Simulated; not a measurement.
The numbers below are computed, except where a source is named.
Problem. All-electron atom: Ac58+ in [Ar] 3d10 4s2 4p1. Code: a radial shooting solver on a logarithmic mesh with Libxc functionals. Model: scalar-relativistic Kohn-Sham, LB94 model potential, spin-polarised, spherical densities, finite nucleus; open shells are filled with parallel spins first (spin-orbit coupling, left out, can overturn this in heavy ions); Fermi nuclear charge, rms radius 5.6697 fm. Some entries of the table are withheld. Estimate them.

orbital  occ.  eigenvalue (hartree)  <r^2> (bohr^2)  r(max) (bohr)
1s up       1             -4071.233       0.0002864       0.008610
1s down     1             -4071.229       0.0002864       0.008610
2s up       1             -854.1295        0.004279        0.05070
2s down     1             -854.0969        0.004279        0.05070
2p up       3             -738.1142        0.003756        0.04292
2p down     3             -738.0678        0.003756        0.04292
3s up       1             -301.1234         0.02662         0.1422
3s down     1             -301.1098         0.02664         0.1422
3p up       3             -268.3061         0.02784         0.1437
3p down     3             -268.2991         0.02786         0.1437
3d up       5             -239.5087         0.02277         0.1166
3d down     5             -239.4996         0.02278         0.1166
4s up       1                   (1)          0.1017         0.2983
4s down     1                   (2)          0.1015         0.2980
4p up       1             -136.5152          0.1101         0.3104
4p down     0             -136.4678          0.1098         0.3101

Solution. 
(1) 4s up eigenvalue (hartree): -148.9378
(2) 4s down eigenvalue (hartree): -148.9151

Run time: the run behind this needed 0.17 s of wall time on one thread (processor not recorded).
